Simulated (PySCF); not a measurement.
Ga(F)(OH)2(OH2) (FGaH₄O₃), SMILES O.[F][Ga]([OH])[OH] (of its parts, which are bonded in the computed structure), neutral, multiplicity 1.

The structure is a stationary point at B3LYP-D3(BJ)/def2-SVP. Other conformers were not sampled.

All values below come from TDDFT-CAM-B3LYP/def2-SVPD run with PySCF.

Vertical excitations. The molecule is in vacuum.

**Question.** Estimate the UV-visible absorptions. (The exact figures need the calculation; the answer reports its results.)

**Answer.** 
```
state  energy (eV)  λ (nm)      f                                                                  main pairs
-----  -----------  ------  -----  --------------------------------------------------------------------------
S1            6.71     185  0.007                                                              HOMO→LUMO 83 %
S2            7.01     177  0.090                                                            HOMO−1→LUMO 82 %
S3            7.55     164  0.127                                                            HOMO−2→LUMO 81 %
S4            7.91     157  0.055                                                            HOMO−3→LUMO 81 %
S5            8.42     147  0.020                      HOMO−1→LUMO+1 40 %, HOMO→LUMO+1 24 %, HOMO−4→LUMO 12 %
S6            8.60     144  0.092                                                            HOMO−4→LUMO 71 %
S7            8.64     143  0.012                         HOMO→LUMO+2 40 %, HOMO→LUMO+1 20 %, HOMO−5→LUMO 6 %
S8            8.74     142  0.018                                         HOMO−5→LUMO 55 %, HOMO−1→LUMO+2 9 %
S9            8.85     140  0.005     HOMO−1→LUMO+2 27 %, HOMO−5→LUMO 19 %, HOMO→LUMO+2 10 %, HOMO→LUMO+3 8 %
S10           8.94     139  0.033  HOMO→LUMO+1 25 %, HOMO−1→LUMO+1 19 %, HOMO−1→LUMO+2 15 %, HOMO→LUMO+2 10 %
T1            6.31     197      0                                                              HOMO→LUMO 74 %
T2            6.53     190      0                                                            HOMO−1→LUMO 75 %
T3            6.95     178      0                                                            HOMO−2→LUMO 75 %
T4            7.41     167      0                                                            HOMO−3→LUMO 73 %
```
Triplets are in the Tamm–Dancoff approximation, which puts them higher than full response would, so one can lie above its singlet here.
